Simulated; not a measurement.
Reaction (cleavage of the Si–Al bond): `C=N[SiH2][AlH][SiH3]` + NH₃ → `C=N[SiH2]N` + `[AlH2][SiH3]`

Computed with an electronic-structure code on PBE0-D4/def2-TZVP structures; ΔE is electronic, products minus reactants. CCSD(T)/CBS is the MP2 limit (def2-TZVPP, def2-QZVPP) plus CCSD(T) − MP2 in def2-TZVPP, frozen cores. This one scheme is used for every species. Functionals use def2-TZVPP. B3LYP here is the variant with VWN-RPA as its local correlation; programs differ in this. Each species was taken in one conformer, which may not be the lowest.

```csv
level,ΔE (kJ/mol),difference from CCSD(T)/CBS
PBE-D4,-31.3,20.8
r2SCAN-D4,-47.3,4.8
PBE0-D4,-38.6,13.5
B3LYP-D4,-50.5,1.6
ωB97X-V,-54.3,-2.2
ωB97M-V,-60.0,-7.9
B2PLYP,-57.5,-5.4
PBE,-34.1,18.0
r2SCAN,-48.6,3.5
PBE0,-41.6,10.5
B3LYP,-54.8,-2.7
HF/def2-TZVPP,-74.4,-22.3
MP2/def2-TZVPP,-59.2,-7.1
SCS-MP2/def2-TZVPP,-61.7,-9.6
CCSD/def2-TZVPP,-54.9,-2.8
CCSD(T)/def2-TZVPP,-51.5,0.6
HF/def2-QZVPP,-75.9,-23.8
MP2/def2-QZVPP,-60.1,-8.0
SCS-MP2/def2-QZVPP,-62.7,-10.6
HF/CBS(def2),-76.1,-24.0
MP2/CBS(def2),-59.8,-7.7
CCSD/CBS(def2),-55.5,-3.4
CCSD(T)/CBS,-52.1,0
```

Largest T1 diagnostic among the species: 0.014.

From PBE to PBE0 (25 % exact exchange), in def2-TZVPP and without D4, ΔE moves by −7.5 kJ/mol. In def2-TZVPP, CCSD(T) changes the Hartree–Fock value by +22.9 kJ/mol (the triples alone add +3.4 kJ/mol) and MP2 changes it by +15.2 kJ/mol.

CCSD(T)/CBS has its own doubt, a few kJ/mol and more with outer-core shells, so smaller differences from it don't rank the levels.

Wall-clock times of runs on species here (4 to 13 atoms): PBE0-D4/def2-TZVPP single point (4 runs), 0.46 to 5 s each on 2 to 4 threads; PBE0-D4/def2-TZVP vibrational analysis (3 runs), 7.5 s to 2.3 min each on 2 threads. They ran on various AMD EPYC, Arm Neoverse and Intel Xeon processors (where recorded). Some hosts were shared with other jobs. The program was a development build.
